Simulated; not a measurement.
A set of 12 reactions (redistribution), with CCSD(T)/CBS values in kJ/mol:

```tsv
reaction	ΔE
`B[SiH](C)CC` + `C[O][SnH]([F])[Cl]` → `[BH2][SnH]([Cl])[O]C` + `CC[SiH](C)F`	-109.9
`CBI` + `FCO[SiH2][SiH3]` → `FCBI` + `CO[SiH2][SiH3]`	57.1
`CN(C)B(F)S` + `C[N](C)[InH2]` → `CN(C)BF` + `C[N](C)[InH][SH]`	-43.1
`O[SiH2]F` + `O[SiH2]N[Si](O)(F)F` → `O[SiH](F)N[Si](O)(F)F` + `O[SiH3]`	-7.3
`C[Si]([SiH3])(Cl)Cl` + `C[Si](O)(S)Cl` → `C[Si](O)([SiH3])S` + `C[Si](Cl)(Cl)Cl`	16.0
`O=C[CH2][ZnH]` + `O[SiH2]O[SiH2]F` → `F[SiH2][O][ZnH]` + `O=CC[SiH2]O`	33.0
`[F][Sn]([F])([F])[O][SiH3]` + `C[CH2][AlH][SiH3]` → `[F][Sn]([F])([F])[SiH3]` + `C[CH2][AlH][O][SiH3]`	-188.4
`F[SiH](Br)N[SiH3]` + `COB(S)O[SiH3]` → `[SiH3]OB(S)O[SiH3]` + `CN[SiH](F)Br`	-42.8
`B1N[SiH2]1` + `C=[N][AlH][SH]` → `S[SiH]1BN1` + `C=[N][AlH2]`	48.2
`[NH2][Sn]([NH2])([NH2])[NH2]` + `[CH3][Nb](=[NH])([F])[F]` → `[NH2][Sn]([NH2])([NH2])[F]` + `[CH3][Nb](=[NH])([NH2])[F]`	8.9
`F[SiH]1C=N1` + `[NH2][GaH][O][SiH3]` → `N[SiH]1C=N1` + `[F][GaH][O][SiH3]`	29.1
`[OH][Ga]([SH])[Cl]` + `O[Si](Cl)(Cl)Cl` → `[OH][Ga]([OH])[Cl]` + `S[Si](Cl)(Cl)Cl`	85.8
```

Gas-phase electronic energies from the program, PBE0-D4/def2-TZVP geometries. CCSD(T)/CBS adds triple-zeta CCSD(T) − MP2 to the extrapolated MP2 energy (def2 sets, frozen cores). DFT in def2-TZVPP. B3LYP here is the variant with VWN-RPA as its local correlation; programs differ in this. def2 core potentials past Kr. For Br, Ga, I, In, Nb, Sn outer-core shells are correlated without core-valence functions, which leaves a few kJ/mol of doubt a bond. Scalar relativity is left out up to krypton. One conformer a species, not always the lowest.

Problem. Give the mean, mean absolute and largest difference (level minus CCSD(T)/CBS, kJ/mol) for: PBE-D4, r2SCAN-D4, B3LYP-D4, ωB97X-V, B2PLYP, PBE, r2SCAN, PBE0, B3LYP, HF/def2-TZVPP, CCSD(T)/def2-TZVPP, HF/def2-QZVPP, SCS-MP2/def2-QZVPP, CCSD/CBS(def2). (Best estimate.)

Solution. The calculation gave: 
```csv
level,mean,mean absolute,largest
PBE-D4,0.6,4.7,14.4
r2SCAN-D4,0.9,3.8,9.6
B3LYP-D4,-1.3,3.7,-15.0
ωB97X-V,0.4,2.9,-8.7
B2PLYP,-0.7,2.8,-10.7
PBE,0.9,4.5,14.0
r2SCAN,1.0,3.8,9.1
PBE0,0.8,2.9,-7.8
B3LYP,-0.8,3.7,-15.5
HF/def2-TZVPP,0.0,6.8,16.1
CCSD(T)/def2-TZVPP,1.0,2.4,6.3
HF/def2-QZVPP,-0.2,6.4,15.6
SCS-MP2/def2-QZVPP,-1.2,2.2,-4.9
CCSD/CBS(def2),-0.4,1.4,-3.5
```

The largest T1 diagnostic in the set is 0.020, for `[CH3][Nb](=[NH])([NH2])[F]` (customary mark 0.02).

CCSD(T)/CBS is a level of theory with its own doubt, and the functionals carry their triple-zeta basis error, so these figures describe this set and don't rank the functionals.

Wall times of runs on species here (6 to 16 atoms): PBE-D4/def2-TZVPP single point (48 runs), 1.1 to 7 s each on 2 to 8 threads, plus one NVIDIA H100 GPU for 7 of the runs; B3LYP-D4/def2-TZVPP single point (48 runs), 1.2 to 11 s each on 2 to 8 threads, plus one NVIDIA H100 GPU for 7 of the runs; MP2/def2-QZVPP single point (45 runs), 3.4 to 45 s each on 2 to 8 threads, plus one NVIDIA H100 GPU for 7 of the runs; PBE0-D4/def2-TZVP vibrational analysis (31 runs), 22 s to 3.4 min each on 2 to 8 threads, plus one NVIDIA H100 GPU for 2 of the runs. They ran on various AMD EPYC, Arm Neoverse and Intel Xeon processors (where recorded). Some hosts and some GPUs were shared, and the program was a development build.
